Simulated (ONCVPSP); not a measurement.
What the settings do to the ONCV potential of uranium

Base potential:

| Item | Value |
| --- | --- |
| Element | U (Z = 92) |
| Generator | ONCVPSP 4.0.1 |
| Type | optimised norm-conserving Vanderbilt (ONCV) |
| Functional | PBE |
| Relativity | scalar-relativistic |
| Frozen core | [Xe] 4f14 5d10 |
| Valence charge | 14 |
| Reference configuration | 5f3 6s2 6p6 6d1 7s1 (charge +1) |
| Partial waves | 6s+7s: rc 2.25 bohr, ncon 4, nbas 9, qcut 6.2 1/bohr, 2 projectors; 6p: rc 1.95 bohr, ncon 5, nbas 9, qcut 4.8 1/bohr, 2 projectors, debl 1.5 Ha; 6d: rc 3.45 bohr, ncon 3, nbas 7, qcut 5.4 1/bohr, 2 projectors, debl 2.2 Ha; 5f: rc 1.35 bohr, ncon 5, nbas 8, qcut 7.8 1/bohr, 2 projectors, debl 1.3 Ha |
| Local potential | polynomial inside 1.35 bohr (lpopt 5, dvloc0 6 Ha) |
| Core correction | Teter function, fcfact 3.25, rcfact 1.45 |

Cutoffs, loose and tight: the cutoffs (Ha) at which the residual kinetic energy of the hardest occupied pseudo-wave falls to 1 and 0.1 mHa per electron. They do not see the model core or the augmentation charge, which bear on the density cutoff. Test errors are all-electron minus pseudo excitation energies from the reference, over the configurations 5f3 6s2 6p6 6d1 7s2; 5f3 6s2 6p6 6d1 7s0; 5f3 6s2 6p6 6d0 7s0; 5f4 6s2 6p6 6d0 7s2. A dash means not determined; rows that change the core or the reference have their own tests. The largest error is taken over the tests solved by every variant that gives reliable tests at all: 5f3 6s2 6p6 6d0 7s0; 5f3 6s2 6p6 6d1 7s0; 5f3 6s2 6p6 6d1 7s2.

```csv
change,outcome,"cutoff, loose","cutoff, tight",bound ghosts,GHOST(+) flags above zero,largest test error (meV)
base,generated,128 Ha,145 Ha,none,"s, p",-22
s: qcut 3.8,generated,128 Ha,145 Ha,none,"s, p",-20
s: qcut 4.6,generated,128 Ha,145 Ha,none,"s, p",-21
s: qcut 5.3,generated,128 Ha,145 Ha,none,"s, p",-21
s: qcut 5.8,generated,128 Ha,145 Ha,none,"s, p",-21
s: qcut 6.7,"failed: ERROR pspot: first pseudo wave function has node, program will stop",–,–,–,–,–
s: qcut 7,"failed: ERROR pspot: first pseudo wave function has node, program will stop",–,–,–,–,–
s: qcut 8,"failed: ERROR pspot: first pseudo wave function has node, program will stop",–,–,–,–,–
s: qcut 8.7,"failed: ERROR pspot: first pseudo wave function has node, program will stop",–,–,–,–,–
s: qcut 9.1,"failed: ERROR pspot: first pseudo wave function has node, program will stop",–,–,–,–,–
```

Reading the sweep of the qcut of the s channel (base included, trends over the rows without a ghost): The loose cutoff stays near 128 Ha. The generation fails at 6.7, 7, 8, 8.7, 9.1 1/bohr.

Timing: 10 timed runs behind this (5 unconverged or failed) lasted 0.19 to 5.6 s of wall time each (median 2.6 s), on one thread (processor not recorded).
